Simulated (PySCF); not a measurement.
Isomers of C6H13PS. Method: PySCF, PBE0-D3(BJ)/def2-SVP geometry optimisation, gas phase. Energies are electronic, without zero-point or thermal terms, for one conformer each. No frequencies were run at this level. Point groups hold within 0.08 Å.

Question: Order them by energy at this level, lowest first, and give relative energies in kcal/mol.
A. `[CH3:1][C@@H:2]1[CH2:3][CH2:4][CH2:5][CH2:6][P@H:7]1=[S:8]` with C1–C2–C3–C4 177°, C2–C3–C4–C5 63°, C3–C4–C5–C6 -61°, C4–C5–C6–P7 56°
B. `[CH3:1][C@@H:2]1[CH2:3][CH2:4][CH2:5][P@H:6](=[S:7])[CH2:8]1` with C1–C2–C3–C4 175°, C2–C3–C4–C5 63°, C3–C4–C5–P6 -57°, C4–C5–P6–S7 175°
C. `[CH2:1]=[C:2]([CH3:3])[P:4]([CH3:5])[CH2:6][S:7][CH3:8]` with C1–C2–P4–C5 118°, C2–P4–C6–S7 176°, P4–C6–S7–C8 -171°
D. `[CH2:1]=[CH:2][P@@:3]([CH3:4])(=[S:5])[CH:6]([CH3:7])[CH3:8]` with C1–C2–P3–C4 -126°, C2–P3–C6–C7 -64°
E. `[CH3:1][S:2][CH2:3][PH:4][CH:5]1[CH2:6][CH2:7][CH2:8]1` with C1–S2–C3–P4 70°, S2–C3–P4–C5 73°, C3–P4–C5–C6 58°, P4–C5–C6–C7 141°, C5–C6–C7–C8 -18°, C6–C7–C8–C5 18°, P4–C5–C8–C7 -145°
F. `[CH2:1]=[CH:2][P@H:3](=[S:4])[C:5]([CH3:6])([CH3:7])[CH3:8]` with C1–C2–P3–S4 6°

Answer: A (0.0), B (0.8), D (18.2), F (26.7), C (47.6), E (49.6).

As drawn, the highest has a four-membered ring, which the lowest lacks. Neighbours under 2.5 kcal/mol apart (C[C@@H]1CCCC[P@H]1=S and C[C@@H]1CCC[P@H](=S)C1; C=C(C)P(C)CSC and CSCPC1CCC1) can change places with a better method, another conformer or zero-point energy.

```
                SMILES      E (Eh)  E rel (kcal/mol)  dipole (D)  point group       A, B, C (MHz)
  C[C@@H]1CCCC[P@H]1=S  -975.11746               0.0        4.90           C1   2085, 1161, 798.4
C[C@@H]1CCC[P@H](=S)C1  -975.11621               0.8        5.08           C1  2509, 914.8, 713.1
  C=C[P@@](C)(=S)C(C)C  -975.08853              18.2        4.35           C1    1605, 1173, 1083
  C=C[P@H](=S)C(C)(C)C  -975.07489              26.7        4.25           C1   1784, 1213, 906.8
         C=C(C)P(C)CSC  -975.04156              47.6        2.19           C1  2938, 707.0, 619.2
            CSCPC1CCC1  -975.03842              49.6        0.66           C1  2953, 704.7, 657.9
```

As an exercise, what shares would exp(−E/RT) give at 2000 K from these electronic energies alone (no entropy, no degeneracies)?

RT = 3.974 kcal/mol: C[C@@H]1CCCC[P@H]1=S 54.5 %, C[C@@H]1CCC[P@H](=S)C1 44.8 %, C=C[P@@](C)(=S)C(C)C 0.6 %, C=C[P@H](=S)C(C)(C)C 0.1 %, C=C(C)P(C)CSC under 0.1 %, CSCPC1CCC1 under 0.1 %.

Timing: 6 timed runs behind this (PBE0-D3(BJ)/def2-SVP geometry optimisation; inputs of 21 atoms) took 50 s to 3.5 min of wall time each (median 2.5 min), on one thread of various Arm Neoverse and Intel Xeon processors. The hosts were shared with other jobs.
